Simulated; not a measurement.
System: 4-fluoro-3-methyl-2H-oxete, C4H5FO, net charge 0, singlet state. 
Coordinates optimised at B3LYP-D3(BJ)/def2-TZVP:
```xyz
11

C      2.0730    -0.3381     0.2524
C      0.6025    -0.3348     0.0876
C     -0.3950     0.5299    -0.0761
F     -0.5644     1.8289    -0.1734
O     -1.4825    -0.2883    -0.1485
C     -0.4876    -1.3874     0.0291
H      2.3749    -0.7906     1.2015
H      2.4587     0.6817     0.2341
H      2.5705    -0.8960    -0.5463
H     -0.7114    -1.9295     0.9467
H     -0.5110    -2.0374    -0.8444
```
Charge 0, spin multiplicity 1.

Computed values are from the program. Correlated levels leave the core frozen unless marked. Open shells are spin-unrestricted. Spin-orbit coupling is left out. No relativistic terms. Basis-set limits of correlation are two-point, X^-3; Hartree-Fock from the larger set. The bracket is a focal-point correction in the basis named.

Task: What is the total energy at RI-MP2/CBS(cc-pVTZ,cc-pVQZ)+[CCSD(T)-MP2]/cc-pVTZ?

Result: -330.1007 Eh.

Task: What is the atomisation energy De at RI-MP2/CBS(cc-pVTZ,cc-pVQZ)+[CCSD(T)-MP2]/cc-pVTZ?

Result: 1107.7 kcal/mol.

Task: What is the T1 diagnostic at CCSD/cc-pVTZ?

Result: 0.012.

Task: What is the dipole moment at CCSD(T)/aug-cc-pVDZ?

Result: 2.60 D.
